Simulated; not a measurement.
Neutral californium inside a hard spherical wall (all orbitals vanish at R), configuration held at [Rn] 5f10 7s2 and not refilled when levels cross. All-electron calculation, scalar-relativistic Kohn-Sham, LDA (Slater exchange, Perdew-Wang correlation), spin-polarised, spherical densities, finite nucleus; open shells are filled with parallel spins first (spin-orbit coupling, left out, can overturn this in heavy ions); Fermi nuclear charge, rms radius 5.84 fm (estimated from 0.836 A^(1/3) + 0.57 fm). Program: a radial shooting solver on a logarithmic mesh with Libxc functionals. Eigenvalues in eV for spin up, with the zero of energy where the potential of the charges vanishes at infinity; a dash marks a level that is unbound or too diffuse for the functional's potential to be trusted. A positive occupied level is held by the wall or, in an anion where self-interaction has pushed it up, behind a barrier. The pressure on the wall is -dE/dV.

R (bohr)  E (hartree)  kinetic (hartree)    e(6s)    e(6p)   e(5f)   e(7s)  e(6d, empty)  e(7p, empty)  pressure (GPa)
free      -32897.1622          39751.004  -57.220  -24.993  -5.149  -4.255        -1.101        -0.959               0
20        -32897.1622          39751.004  -57.220  -24.993  -5.149  -4.255        -1.101        -0.958        < 0.0001
15        -32897.1622          39751.005  -57.219  -24.992  -5.148  -4.254        -1.098        -0.939        < 0.0001
10        -32897.1606          39751.022  -57.112  -24.887  -5.043  -4.165        -0.969        -0.580          0.0391
8         -32897.1499          39751.105  -56.723  -24.504  -4.659  -3.793        -0.543         0.344           0.447
6         -32897.0720          39751.535  -55.330  -23.167  -3.278  -2.016         1.067         3.884            5.93
4         -32896.3249          39754.923  -49.812  -18.065   2.454   9.241         8.523        22.517             159
3.5       -32895.4937          39758.605  -45.873  -14.265   6.781  19.272        14.328        37.313             467
3         -32893.4992          39767.130  -38.722   -6.765  14.905  39.832        25.620        65.418            1600
2.5       -32888.0960          39788.673  -24.384   10.028  31.144  85.869        50.210        123.76            6610
1.5       -32802.5067          40084.311   132.42   210.21  161.58  542.44        308.33        645.89          285000

Run times: 11 timed runs behind this took 0.37 to 0.5 s of wall time each (median 0.45 s), on one thread (processor not recorded).
